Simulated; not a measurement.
Se, 34 electrons, occupied as [Ar] 3d10 4s2 4p4 (the NIST ground configuration). Method: Dirac Kohn-Sham, LDA (Slater exchange, Perdew-Wang correlation), spin-unpolarised, spherical densities, finite nucleus; open shells are shared between the two j in proportion to 2j + 1; Fermi nuclear charge, rms radius 4.14 fm; computed with a radial shooting solver on a logarithmic mesh with Libxc functionals.

Spin-orbit splittings of the eigenvalues, e(l+1/2) - e(l-1/2), with zeta = 2 splitting/(2l+1) and mean radii in bohr:

| shell | occ. | splitting (eV) | zeta (eV) | <r> j=l-1/2 | <r> j=l+1/2 |
|---|---|---|---|---|---|
| 2p | 6 | 41.68 | 27.78 | 0.1686 | 0.1724 |
| 3p | 6 | 5.884 | 3.923 | 0.5832 | 0.5939 |
| 3d | 10 | 0.8964 | 0.3586 | 0.6286 | 0.6330 |
| 4p | 4 | 0.3871 | 0.2581 | 2.262 | 2.315 |

The calculation behind this took 0.07 s (wall time) on one thread (processor not recorded).
